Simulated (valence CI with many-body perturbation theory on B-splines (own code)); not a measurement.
**Lr61+: magnetic and hyperfine properties of the levels**

Computed by configuration interaction combined with many-body perturbation theory (CI+MBPT): six valence electrons over a frozen Dirac-Fock core [Kr], a basis of 7 s, 7 p, 8 d, 6 f, 4 g, 1 h functions for each j, with the one-electron correlation potential Σ1, the two-electron term Σ2, the three-electron term Σ3, Breit, model QED; selected CI, second order for the rest, scaled by the run's own slope (own B-spline code, finite nucleus).

The last digits are not significant, and no measured levels were compared; by estimate large intervals hold to a few tenths of a per cent, small ones and those within an open d or f shell to about a per cent. Among the levels kept, up to 680 cm⁻¹ of a level comes from second order outside the variational space, and about a tenth of that is noise between levels of different J, which matters for small intervals. The list stops below the first excitations out of the core. Only levels of the ground parity were solved; by the run's estimate the other parity begins above the list, which can be wrong where configurations are misplaced.

A/g_I is the dipole constant over the nuclear g factor μ/I (μ in nuclear magnetons, uniformly magnetised nucleus), B/Q the quadrupole constant per barn. Both hold the static response of the core; the bare values leave it out. Large factors of s and p1/2 electrons are usually good to 5 to 10 %; those of open d and f shells near neutrality can be off by tens of per cent, and small factors of p3/2, d and f electrons come from cancelling terms and can be off by a factor of two or in sign, in half-filled shells by more. B is blank for J = 1/2, where it vanishes, and for nearly pure S terms. Energies count from the lowest level. Levels with J = 0 are left out.

Levels are named by their leading jj configuration (3d3/2^4 stands for four electrons in 3d with j = 3/2), which in mixed levels can hold well under half, so a name can repeat and another be missing. Letters in brackets count levels of one name in rising energy.

| Level | E (eV) | g | A/g_I (MHz) | A/g_I bare | B/Q (MHz/b) | B/Q bare |
| --- | --- | --- | --- | --- | --- | --- |
| (4d3/2^4 4d5/2^2) J=4 | 0.00 | 1.210 | 35300 | 37200 | 68100 | 65300 |
| (4d3/2^4 4d5/2^2) J=2 | 4.84 | 1.222 | 34800 | 36900 | -45300 | -43400 |
| (4d3/2^3 4d5/2^3) J=3 [a] | 96.87 | 1.306 | 19900 | 22600 | -5980 | -6160 |
| (4d3/2^3 4d5/2^3) J=4 [a] | 97.19 | 1.187 | 36500 | 38200 | 69600 | 67600 |
| (4d3/2^3 4d5/2^3) J=1 [a] | 99.94 | 1.204 | 39700 | 41700 | -23100 | -21900 |
| (4d3/2^3 4d5/2^3) J=5 | 102.39 | 1.128 | 46500 | 47700 | 41200 | 40000 |
| (4d3/2^3 4d5/2^3) J=6 | 102.77 | 1.094 | 53100 | 54100 | -82100 | -79800 |
| (4d3/2^3 4d5/2^3) J=2 [a] | 106.60 | 1.009 | 64800 | 65000 | -48500 | -46300 |
| (4d3/2^3 4d5/2^3) J=3 [b] | 107.72 | 1.069 | 56700 | 57500 | -11.6 | -710 |
| (4d3/2^3 4d5/2^3) J=1 [b] | 116.21 | 1.290 | 15200 | 17500 | 50700 | 48700 |
| (4d3/2^3 4d5/2^3) J=4 [b] | 116.63 | 1.051 | 59900 | 60500 | -73500 | -71300 |
| (4d3/2^3 4d5/2^3) J=3 [c] | 117.16 | 1.055 | 59400 | 60000 | -83400 | -80100 |
| (4d3/2^3 4d5/2^3) J=2 [b] | 117.34 | 1.118 | 48500 | 49600 | 104000 | 100000 |
| (4d3/2^2 4d5/2^4) J=2 [a] | 197.09 | 1.415 | 91.0 | 3650 | -25600 | -24700 |
| (4d3/2^2 4d5/2^4) J=4 [a] | 200.82 | 1.108 | 49200 | 50200 | 25900 | 25700 |
| (4d3/2^2 4d5/2^4) J=3 [a] | 202.14 | 1.201 | 33900 | 35700 | -20400 | -19600 |
| (4d3/2^2 4d5/2^4) J=5 | 203.79 | 1.085 | 54400 | 55300 | -50500 | -48400 |
| (4d3/2^2 4d5/2^4) J=6 | 206.07 | 1.052 | 59200 | 59800 | -69100 | -66200 |
| (4d3/2^2 4d5/2^4) J=3 [b] | 207.81 | 0.994 | 67700 | 67800 | -2760 | -2610 |
| (4d3/2^2 4d5/2^4) J=1 | 207.98 | 0.977 | 70700 | 70700 | -20400 | -19600 |
| (4d3/2^2 4d5/2^4) J=4 [b] | 210.08 | 1.037 | 62700 | 63200 | 1930 | 1450 |
| (4d3/2^2 4d5/2^4) J=2 [b] | 210.73 | 1.049 | 60100 | 60700 | -48200 | -46600 |
| (4d3/2^2 4d5/2^4) J=2 [c] | 218.10 | 0.912 | 81300 | 80700 | 8380 | 8320 |
| (4d3/2^2 4d5/2^4) J=4 [c] | 221.12 | 1.155 | 41700 | 43100 | -87600 | -84400 |

The run behind this took 18 min (wall time) on one thread of Intel Xeon at 2.3 GHz. The host was shared with other jobs, which can slow a run.
